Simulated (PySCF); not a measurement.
## 15N chemical shifts

A single conformation, equivalent nuclei averaged, gas phase, no relativistic terms. GFN2-xTB geometry; σ from GIAO-PBE0/pcSseg-1; PySCF 2.14.0 with density-fitted response routines.

Shieldings were converted by a linear fit to measured shifts: 15N (scatter 6.3 ppm rms vs CH3NO2, solution or neat liquid). Occasional misses reach two or three times the rms, and more in compound classes unlike the fitted ones.

Give the 15N shifts of `C#CCn1ncc(C(F)(F)F)n1`, `C=Cn1cc(C(C)=O)nn1`, `CCc1cc(C=O)nnn1`, `C[Si](C)(C)n1cnc([SiH3])n1`.

## Answers


```csv
compound,environment,δ (ppm)
[CH:1]#[C:2][CH2:3][n:4]1[n:5][cH:6][c:7]([C:8]([F:9])([F:10])[F:11])[n:12]1,N12: pyridine-type nitrogen of an azole,-54.8
[CH:1]#[C:2][CH2:3][n:4]1[n:5][cH:6][c:7]([C:8]([F:9])([F:10])[F:11])[n:12]1,N5: pyridine-type nitrogen of an azole,-59.2
[CH:1]#[C:2][CH2:3][n:4]1[n:5][cH:6][c:7]([C:8]([F:9])([F:10])[F:11])[n:12]1,N4: pyrrole-type ring nitrogen,-137.5
[CH2:1]=[CH:2][n:3]1[cH:4][c:5]([C:6]([CH3:7])=[O:8])[n:9][n:10]1,N9: pyridine-type nitrogen of an azole,-30.0
[CH2:1]=[CH:2][n:3]1[cH:4][c:5]([C:6]([CH3:7])=[O:8])[n:9][n:10]1,N10: pyridine-type nitrogen of an azole,-33.9
[CH2:1]=[CH:2][n:3]1[cH:4][c:5]([C:6]([CH3:7])=[O:8])[n:9][n:10]1,N3: pyrrole-type ring nitrogen,-134.8
[CH3:1][CH2:2][c:3]1[cH:4][c:5]([CH:6]=[O:7])[n:8][n:9][n:10]1,N9: pyridine-type ring nitrogen,100.7
[CH3:1][CH2:2][c:3]1[cH:4][c:5]([CH:6]=[O:7])[n:8][n:9][n:10]1,N10: pyridine-type ring nitrogen,22.0
[CH3:1][CH2:2][c:3]1[cH:4][c:5]([CH:6]=[O:7])[n:8][n:9][n:10]1,N8: pyridine-type ring nitrogen,4.2
[CH3:1][Si:2]([CH3:3])([CH3:4])[n:5]1[cH:6][n:7][c:8]([SiH3:9])[n:10]1,N10: pyridine-type nitrogen of an azole,-65.6
[CH3:1][Si:2]([CH3:3])([CH3:4])[n:5]1[cH:6][n:7][c:8]([SiH3:9])[n:10]1,N7: pyridine-type nitrogen of an azole,-110.2
[CH3:1][Si:2]([CH3:3])([CH3:4])[n:5]1[cH:6][n:7][c:8]([SiH3:9])[n:10]1,N5: pyrrole-type ring nitrogen,-160.5
```

Cost: 4 timed runs behind this (PBE0/pcSseg-1 NMR shielding; inputs of 16 to 23 atoms) took 42 s to 2.9 min of wall time each, on one thread of Arm Neoverse V1 (where recorded). Some hosts were shared with other jobs.
